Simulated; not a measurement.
Species: Cf XIII. Configuration: [Hg] 5f4 6p2 (the NIST ground configuration).

Calculated with a radial shooting solver on a logarithmic mesh with Libxc functionals: Dirac Kohn-Sham, BLYP, spin-unpolarised, spherical densities, finite nucleus; open shells are shared between the two j in proportion to 2j + 1; Fermi nuclear charge, rms radius 5.84 fm (estimated from 0.836 A^(1/3) + 0.57 fm).

Energy parts (Ry):
total: -66074.8619
kinetic: 83893.7204
electron-nucleus: -171962.9213
Hartree: 23059.0341
exchange-correlation: -1064.6951

Orbitals (lengths in bohr, moments of r in powers of bohr; <r^-3> diverges for s and p1/2; r(max) is where P^2 peaks; r(90%) holds 90 % of the orbital's charge):
\begin{tabular}{lrrrrrrr}
orbital & occ. & eigenvalue (Ry) & <r^4> & r(90%) & <r^-3> & r(max) & small-component weight \\ \hline
1s1/2 & 2 & -9946.649 & 1.392e-07 & 0.0231 & - & 0.007213 & 1.48e-01 \\
2s1/2 & 2 & -1916.486 & 0.00001824 & 0.0814 & - & 0.04398 & 3.53e-02 \\
2p1/2 & 2 & -1855.315 & 0.00001018 & 0.0700 & - & 0.03075 & 3.55e-02 \\
2p3/2 & 4 & -1468.210 & 0.00002157 & 0.0847 & 44580 & 0.04049 & 2.92e-02 \\
3s1/2 & 2 & -505.0979 & 0.0006473 & 0.198 & - & 0.1246 & 1.22e-02 \\
3p1/2 & 2 & -476.5574 & 0.0005406 & 0.190 & - & 0.1148 & 1.22e-02 \\
3p3/2 & 4 & -385.8877 & 0.0009319 & 0.217 & 11370 & 0.1340 & 1.03e-02 \\
3d3/2 & 4 & -340.6748 & 0.0005798 & 0.193 & 2037 & 0.1025 & 1.02e-02 \\
3d5/2 & 6 & -322.9859 & 0.0006745 & 0.201 & 1507 & 0.1075 & 9.79e-03 \\
4s1/2 & 2 & -144.7223 & 0.01270 & 0.413 & - & 0.2763 & 4.55e-03 \\
4p1/2 & 2 & -131.4869 & 0.01268 & 0.414 & - & 0.2715 & 4.46e-03 \\
4p3/2 & 4 & -107.0670 & 0.02059 & 0.467 & 3113 & 0.3079 & 3.74e-03 \\
4d3/2 & 4 & -86.05409 & 0.02076 & 0.470 & 530.9 & 0.2947 & 3.52e-03 \\
4d5/2 & 6 & -81.66765 & 0.02362 & 0.485 & 381.2 & 0.3049 & 3.36e-03 \\
4f5/2 & 6 & -54.00218 & 0.02246 & 0.481 & 97.98 & 0.2553 & 3.02e-03 \\
4f7/2 & 8 & -52.79743 & 0.02387 & 0.488 & 90.89 & 0.2596 & 2.95e-03 \\
5s1/2 & 2 & -44.70126 & 0.2055 & 0.826 & - & 0.5634 & 1.58e-03 \\
5p1/2 & 2 & -39.25930 & 0.2362 & 0.857 & - & 0.5752 & 1.48e-03 \\
5p3/2 & 4 & -32.90463 & 0.3768 & 0.962 & 811.7 & 0.6468 & 1.23e-03 \\
5d3/2 & 4 & -24.80720 & 0.5442 & 1.06 & 121.4 & 0.6840 & 1.03e-03 \\
5d5/2 & 6 & -23.81986 & 0.6156 & 1.09 & 86.37 & 0.7057 & 9.80e-04 \\
5f5/2 & 1.71429 & -14.57290 & 1.444 & 1.36 & 15.54 & 0.8050 & 6.64e-04 \\
5f7/2 & 2.28571 & -14.38697 & 1.522 & 1.38 & 14.36 & 0.8169 & 6.47e-04 \\
6s1/2 & 2 & -17.50799 & 3.009 & 1.61 & - & 1.119 & 5.13e-04 \\
6p1/2 & 0.666667 & -15.53164 & 3.830 & 1.71 & - & 1.180 & 4.62e-04 \\
6p3/2 & 1.33333 & -13.88091 & 5.722 & 1.89 & 215.2 & 1.315 & 3.93e-04 \\
\end{tabular}

The highest occupied level is 6p3/2 at -188.86 eV. Summed over all electrons, <r^2> = 24.82 bohr^2, which gives a Langevin (diamagnetic) susceptibility term of -19.7 x 10^-6 cm^3/mol. For comparison, the ionisation energy in NIST's Atomic Spectra Database is 225 eV (theoretical). In exact Kohn-Sham theory the highest level is minus the ionisation energy, but local and semilocal functionals leave it too shallow, through self-interaction and a potential that decays too fast; potentials with the right tail come closer.

Beside tabulated values, note that spin-unpolarised runs miss the spin-polarisation part of the exchange energy of open shells.

Cost: the run behind this took 0.16 s (wall time) on one thread (processor not recorded).
